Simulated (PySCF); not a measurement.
HBe, charge +1, singlet, at a GFN2-xTB geometry (such geometries of metal compounds can be far from the true shape) (a state made from the parent by changing its charge); DF-WB97X/def2-SVP (PySCF).

PySCF was given this input:
```python
from pyscf import gto, scf, dft

mol = gto.Mole()
mol.atom = '''
    Be   -0.00000000   -0.00000000   -0.27954677
    H     0.00000000    0.00000000    1.11818707
'''
mol.basis = 'def2-svp'
mol.charge = 1
mol.verbose = 4
mol.build()

mf = dft.RKS(mol)
mf.xc = 'wb97x'
mf = mf.density_fit(auxbasis='def2-universal-jkfit')
mf.kernel()
```

It wrote (shortened):

```
PySCF version 2.14.0

[INPUT] verbose = 4
[INPUT] num. atoms = 2
[INPUT] num. electrons = 4
[INPUT] charge = 1
[INPUT] spin (= nelec alpha-beta = 2S) = 0
[INPUT] symmetry False subgroup None
[INPUT] Mole.unit = angstrom
[INPUT] Symbol           X                Y                Z      unit          X                Y                Z       unit  Magmom
[INPUT]  1 Be     0.000000000000   0.000000000000  -0.279546770000 AA    0.000000000000   0.000000000000  -0.528266834307 Bohr   0.0
[INPUT]  2 H      0.000000000000   0.000000000000   1.118187070000 AA    0.000000000000   0.000000000000   2.113067318330 Bohr   0.0

nuclear repulsion = 1.51438620365663
number of shells = 8
number of NR pGTOs = 26
number of NR cGTOs = 14
basis = def2-svp
ecp = {}

******** <class 'pyscf.df.df_jk.DFRKS'> ********
method = DFRKS
initial guess = minao
damping factor = 0
level_shift factor = 0
DIIS = <class 'pyscf.scf.diis.CDIIS'>
diis_start_cycle = 1
diis_space = 8
diis_damp = 0
SCF conv_tol = 1e-09
SCF conv_tol_grad = None
SCF max_cycles = 50
direct_scf = False
XC library pyscf.dft.libxc version 7.1.2
    S. Lehtola, C. Steigemann, M. J. T. Oliveira, and M. A. L. Marques,  SoftwareX 7, 1–5 (2018)
XC functionals = wb97x
    J.-D. Chai and M. Head-Gordon,  J. Chem. Phys. 128, 084106 (2008)
radial grids:
    Treutler-Ahlrichs [JCP 102, 346 (1995); DOI:10.1063/1.469408] (M4) radial grids

becke partition: Becke, JCP 88, 2547 (1988); DOI:10.1063/1.454033
pruning grids: <function nwchem_prune>
grids dens level: 3
symmetrized grids: False
atomic radii adjust function: <function treutler_atomic_radii_adjust>
small_rho_cutoff = 0
Set gradient conv threshold to 3.16228e-05
Initial guess from minao.
tot grids = 23536
******** <class 'pyscf.df.df.DF'> ********
auxbasis = def2-universal-jkfit
Create RSH-DF object <pyscf.df.df.DF object> for omega=0.3
******** <class 'pyscf.df.df.DF'> ********
auxbasis = auxmol.basis = def2-universal-jkfit
init E= -15.1603305478424
  HOMO = -0.481590304522342  LUMO = -0.121357724989791  gap/eV = 9.80243
cycle= 1 E= -14.9066514963517  delta_E= 0.254  |g|= 0.153  |ddm|= 1.21
  HOMO = -0.755572263128218  LUMO = -0.32236577603511  gap/eV = 11.78815
cycle= 2 E= -14.9311257559331  delta_E= -0.0245  |g|= 0.0522  |ddm|= 0.323
  HOMO = -0.710080293124246  LUMO = -0.305598953667097  gap/eV = 11.00650
cycle= 3 E= -14.9333220999591  delta_E= -0.0022  |g|= 0.0156  |ddm|= 0.11
  HOMO = -0.706760600194487  LUMO = -0.299522092142454  gap/eV = 11.08152
cycle= 4 E= -14.9336830475712  delta_E= -0.000361  |g|= 0.00337  |ddm|= 0.0453
  HOMO = -0.705160055611938  LUMO = -0.297684971554291  gap/eV = 11.08796
cycle= 5 E= -14.9337052078112  delta_E= -2.22e-05  |g|= 0.000657  |ddm|= 0.0139
  HOMO = -0.70510945655286  LUMO = -0.297749116847237  gap/eV = 11.08484
cycle= 6 E= -14.9337057721778  delta_E= -5.64e-07  |g|= 2.87e-05  |ddm|= 0.00306
  HOMO = -0.705105986700514  LUMO = -0.297713698125141  gap/eV = 11.08571
cycle= 7 E= -14.9337057730366  delta_E= -8.59e-10  |g|= 9.68e-07  |ddm|= 0.00012
  HOMO = -0.705106027054031  LUMO = -0.297716433651856  gap/eV = 11.08564
Extra cycle  E= -14.9337057730372  delta_E= -5.15e-13  |g|= 1.68e-07  |ddm|= 1.85e-06
converged SCF energy = -14.9337057730372
```
